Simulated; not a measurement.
Neutral bohrium, configuration [Rn] 5f14 6d5 7s2. All-electron calculation, Dirac Kohn-Sham, AM05, spin-unpolarised, spherical densities, finite nucleus; open shells fill j = l - 1/2 first; Fermi nuclear charge, rms radius 5.97 fm (estimated from 0.836 A^(1/3) + 0.57 fm). Program: a radial shooting solver on a logarithmic mesh with Libxc functionals.

X-ray form factor f0, the Fourier transform of the density (f0(0) = 107):

sin(theta)/lambda (1/angstrom),f0 (electrons)
0.05,105.520
0.1,101.722
0.15,96.833
0.2,91.710
0.25,86.708
0.3,81.932
0.4,73.174
0.5,65.593
0.6,59.195
0.8,49.368
1,42.342
1.25,35.914
1.5,30.915
2,23.082

Cost: the calculation behind this needed 0.26 s on one thread of Intel Xeon Platinum 8488C. The host was shared with other jobs, which can slow a run.
